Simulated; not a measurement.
An input meant for the cluster Li₂Cl₂⁺ (charge 1, doublet).

```yaml
crystal:
  periodic: [false, false, false]
  atoms:
    - {symbol: Li, position_ang: [-1.471739, -1.642685, -1.072629]}
    - {symbol: Li, position_ang: [1.471624, 1.642766, 1.072580]}
    - {symbol: Cl, position_ang: [1.677601, 0.377959, -2.880512]}
    - {symbol: Cl, position_ang: [-1.677505, -0.378021, 2.880580]}
basis:
  gaussian: {orbitals: 6-31G, fitting: {mean_field: def2-universal-jkfit}}
total_charge: 1
magnetization: {spin_polarized: true, initial_magnetization: 1}
hamiltonian: {xc: {name: HSE06}, dispersion: d4}
```

```sh
$ dft run in.yaml --threads 4 --pin off --events-out ev --progress --plain --max-ram 3916MiB
```

It prints (some lines left out):

```
Functional definition: HSE06
358 factors; integrals over basis functions are off by at most 4.3e-2 eV
358 factors; integrals over basis functions are off by at most 2.4e-7 eV
mean field evaluation 1: about -25431.8597 eV, gradient 2.4e1 eV
mean field evaluation 2: about -25427.6178 eV, gradient 3.4e1 eV
mean field evaluation 4: about -25433.3433 eV, gradient 1.5e1 eV
mean field evaluation 8: about -25434.1065 eV, gradient 1.1e1 eV
mean field evaluation 16: about -25436.2044 eV, gradient 1.1e-5 eV
mean field evaluation 32: about -25436.1278 eV, gradient 9.0e-1 eV
mean field evaluation 64: about -25436.0858 eV, gradient 1.3e-1 eV
mean field -25436.20443023 eV, -934.7632715324 hartree, gradient 8.1e-7 eV, S^2 0.752532; 14 other end points of the search recorded, 0 dependent functions left out
reference -25436.20450526 eV, -934.7632742895 hartree; 20, 19 occupied and 24, 25 virtual orbitals, 358 factors
Total energy: -25436.32637246 eV, -934.7677528267 hartree
```

Question: What is wrong with this run?

Answer: The coordinates are in bohr but typed as ångström. The calculation finished and met its thresholds. The result belongs to that input, not to the species as meant.

Cost: the calculation behind this (4 atoms in its input) took 4.7 s of wall time on 4 threads of Arm Neoverse V1. The host was shared with other jobs. The program was a development build.
